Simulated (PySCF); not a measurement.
EPR parameters of [C5H8N2OS]-

Compound: C5H8N2OS (charge -1 and doublet state).
Z-matrix (Å and degrees, GFN2-xTB geometry), rows numbered from 1:
```
C 
O   1  1.4084
C   2  1.4161  1  113.63
C   3  1.5354  2  115.01  1   -69.04
C   4  1.5001  3  112.77  2    80.88
N   5  1.3584  4  119.17  3    53.73
S   6  1.6866  5  105.96  4  -179.61
N   7  1.6912  6   97.63  5    -0.19
C   8  1.3501  7  105.42  6     0.15
H   1  1.0911  2  106.37  3  -174.38
H   1  1.0938  2  111.77  3    65.77
H   1  1.0966  2  110.93  3   -54.97
H   3  1.0994  2  110.08  1    53.41
H   3  1.0969  2  104.03  1   170.37
H   4  1.0980  3  107.07  2  -158.64
H   4  1.0946  3  109.49  2   -41.53
H   9  1.0840  5  125.58  4    -0.25
```

The hyperfine couplings belong to this conformer and change with its torsions.

Identity: `COCCC1=NS[N][CH-]1` [radical] (charge -1).

Method: UKS B3LYP, pcH-1 on C H N O S, non-relativistic, mean-field spin-orbit, GIAO in PySCF 2.14.0. Whether the extra electron is bound in the gas phase wasn't checked; a finite basis holds it in any case. The geometry wasn't refined by DFT: couplings that depend on bond lengths, twists or pyramidal angles can differ widely from those at the functional's own minimum, by a factor of two or more for some ions and for spin on atoms past the first row. The SCF solution wasn't tested for stability.

```json
{
 "g1, g2, g3": "2.00189, 2.00362, 2.00802",
 "g_iso": "2.00451",
 "Form of g": "rhombic: the two nearest values differ by 28 % of g3 − g1",
 "⟨S²⟩": "0.7611 (exact 0.7500)",
 "α and β electrons": "39, 38",
 "HOMO–LUMO gap, α and β orbitals": "2.75, 5.87 eV",
 "Total energy": "-778.25025 Eh",
 "Basis functions": "315"
}
```

Hyperfine couplings atom by atom, in MHz; T1 to T3 are the principal values of the dipolar part:

```tsv
atom	isotope	a_iso	of which spin–orbit	T1	T2	T3	Mulliken spin population
C1	13C	9.3	0.0	-1.1	-0.6	1.6	0.00
O2	17O	-0.3	0.0	-0.6	0.2	0.4	0.00
C3	13C	4.2	0.0	-1.0	-0.2	1.2	0.00
C4	13C	-3.9	0.0	-0.7	-0.2	0.9	0.01
C5	13C	-8.3	0.0	-5.6	-3.3	9.0	0.04
N6	14N	17.4	0.2	-19.0	-18.6	37.6	0.35
S7	33S	3.9	-0.7	-22.3	-21.3	43.5	0.18
N8	14N	18.5	0.2	-20.6	-20.0	40.6	0.37
C9	13C	-11.6	0.0	-3.8	-1.0	4.9	0.02
H10	1H	-0.1	0.0	-1.0	-0.7	1.7	0.00
H11	1H	-2.3	0.0	-3.0	-2.0	5.0	0.01
H12	1H	-0.3	0.0	-1.6	-1.0	2.5	0.00
H13	1H	-0.6	0.0	-2.2	-1.8	3.9	0.00
H14	1H	-1.2	0.0	-1.0	-0.9	1.8	0.00
H15	1H	12.2	0.0	-2.3	-1.1	3.4	0.02
H16	1H	-0.9	0.0	-1.9	-1.3	3.2	0.00
H17	1H	-4.9	0.0	-2.7	-2.5	5.2	0.00
```

Largest spin populations (Mulliken): N8 (+0.37), N6 (+0.35) and S7 (+0.18). Three atoms exceed +0.15.

The SMILES `COCCC1=NS[N][CH-]1` draws the unpaired electron on N8, whose computed spin population is only +0.37.

Under fast tumbling the dipolar parts average out, and these isotropic splittings remain: 1 × 14N (N8, I = 1, 3 lines) with 0.66 mT, 1 × 14N (N6, I = 1, 3 lines) with 0.62 mT, 2 × 1H (H15/H16, I = 1/2, 3 lines) with 0.20 mT, 1 × 1H (H17, I = 1/2, 2 lines) with 0.17 mT, 2 × 1H (H13/H14, I = 1/2, 3 lines) with 0.03 mT and 3 × 1H (H10/H11/H12, I = 1/2, 4 lines) with 0.03 mT.

Nuclei that the bonding pattern makes equivalent are averaged, as if the motion that swaps them (rotation, inversion, ring flip) were fast. The 1H value of +5.7 MHz is a mean of couplings from -0.9 to 12.2 MHz in this one geometry, not an average over conformers.

The 13C coupling of C9 (-11.6 MHz) shows only in satellite lines or after enrichment, since that isotope makes up about 1.07 % of natural carbon.

The spin density at the nucleus, in bohr⁻³, is negative for C9 (-0.0103), C5 (-0.0073) and C4 (-0.0034), for instance. A restricted open-shell determinant has no negative spin density anywhere; here it arises because α and β orbitals differ (spin polarisation).

The PySCF run behind this (17 atoms in its input) took 2.8 min of wall time on one thread of Arm Neoverse V1, with a peak memory of 1.1 GiB. The host was shared with other jobs, which can slow a run.
